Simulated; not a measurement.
Species: Lr7+. Configuration: [Rn] 5f10 (the NIST ground configuration).

All-electron calculation, scalar-relativistic Kohn-Sham, LDA (Slater exchange, Perdew-Wang correlation), spin-polarised, spherical densities, finite nucleus; open shells are filled with parallel spins first (spin-orbit coupling, left out, can overturn this in heavy ions); Fermi nuclear charge, rms radius 5.95 fm (estimated from 0.836 A^(1/3) + 0.57 fm). Program: a radial shooting solver on a logarithmic mesh with Libxc functionals.

Energy parts (eV):
| part | energy |
|---|---|
| total | -1019385.45 |
| kinetic | 1266771.71 |
| electron-nucleus | -2633388.68 |
| Hartree | 362471.16 |
| exchange-correlation | -15239.64 |

Orbitals (lengths in bohr, moments of r in powers of bohr; r(90%) holds 90 % of the orbital's charge):
orbital	occ.	eigenvalue (eV)	r(90%)	<r^4>
1s up	1	-153747.9	0.0215	1.047e-07
1s down	1	-153747.9	0.0215	1.047e-07
2s up	1	-30174.65	0.0754	0.00001347
2s down	1	-30174.59	0.0754	0.00001347
2p up	3	-23936.62	0.0761	0.00001405
2p down	3	-23936.56	0.0761	0.00001405
3s up	1	-7966.689	0.183	0.0004744
3s down	1	-7965.922	0.183	0.0004744
3p up	3	-6277.862	0.197	0.0006265
3p down	3	-6277.047	0.196	0.0006264
3d up	5	-5060.859	0.186	0.0004932
3d down	5	-5060.186	0.186	0.0004932
4s up	1	-2238.076	0.380	0.009084
4s down	1	-2237.514	0.380	0.009083
4p up	3	-1688.959	0.421	0.01353
4p down	3	-1688.434	0.421	0.01352
4d up	5	-1225.476	0.444	0.01652
4d down	5	-1224.895	0.444	0.01650
4f up	7	-765.8766	0.443	0.01617
4f down	7	-765.0776	0.443	0.01613
5s up	1	-609.5249	0.752	0.1414
5s down	1	-607.2941	0.751	0.1408
5p up	3	-430.4154	0.861	0.2421
5p down	3	-427.7433	0.860	0.2414
5d up	5	-267.7400	1.00	0.4363
5d down	5	-264.8486	1.00	0.4369
5f up	7	-116.5273	1.34	1.378
5f down	3	-113.7763	1.35	1.426
6s up	1	-170.1334	1.56	2.604
6s down	1	-167.9669	1.57	2.654
6p up	3	-122.0831	1.88	5.453
6p down	3	-120.5575	1.89	5.600

The highest occupied level is 5f down at -113.78 eV. Summed over all electrons, <r^2> = 35.77 bohr^2, which gives a Langevin (diamagnetic) susceptibility term of -28.3 x 10^-6 cm^3/mol. Spin moment in Bohr magnetons: 4.

The calculation behind this took 0.34 s (wall time) on one thread (processor not recorded).
